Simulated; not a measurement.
One composition, many first guesses: GeH5Si, drawn as [SiH2][GeH3]. Multiplicity 2 throughout.

Start A:

```xyz
7

Si     1.3869    -0.1233     0.3575
Ge    -0.9007     0.0975     0.0589
H      2.1651     0.9939    -0.1796
H      1.9501    -1.3559    -0.1940
H     -1.5139    -1.0114    -0.7527
H     -1.6863     0.0613     1.3386
H     -1.4011     1.3378    -0.6287
```
Charge 0, spin multiplicity 2.

Method: PBE0/def2-TZVP, unrestricted.

|  | start | first stationary point | final structure | point group; torsions H3-Si1-Ge2-H5 (°) | ΔE (kcal/mol) |
|---|---|---|---|---|---|
| A | torsions set: H3-Si1-Ge2-H5 = 120 deg | minimum | same bonds | Cs; 63 | 0.0 |
| B | torsions set: H3-Si1-Ge2-H5 = 90 deg | minimum | same bonds | Cs; 63 | 0.0 |
| C | torsions set: H3-Si1-Ge2-H5 = 60 deg | minimum | same bonds | Cs; 63 | 0.0 |
| D | torsions set: H3-Si1-Ge2-H5 = 0 deg | minimum | same bonds | Cs; -57 | 0.0 |
| E | flat 2D drawing taken as the geometry | saddle of order 3 (C2v; mode on H; against the end: Ge–Si 2.21 against 2.37 Å; Ge–H 1.55/1.62 against 1.54 Å; sorted bond angles differing by up to 68°, perhaps another electronic state) | same bonds | Cs; -177 | 0.0 |
| F | torsions set: H3-Si1-Ge2-H5 = 180 deg | minimum | same bonds | Cs; -177 | 0.0 |
| G | reference geometry (rough xTB geometry) | minimum | same bonds | Cs; -177 | 0.0 |

A symmetric start tends to keep its symmetry and may stop on a saddle point; such points were followed down their imaginary modes. ΔE is the electronic energy of the final structure above the lowest one found. Bonds are judged by distance (1.2 times the sum of covalent radii, 1.32 for bridging hydrogen, 1.5 where pieces are held stiffly; atoms across a flat four-ring of two O, N, S or halogen bridges, and doubly bridged s-block atoms, are not joined). An optimiser finds the nearest stationary point, so a lower structure may exist.
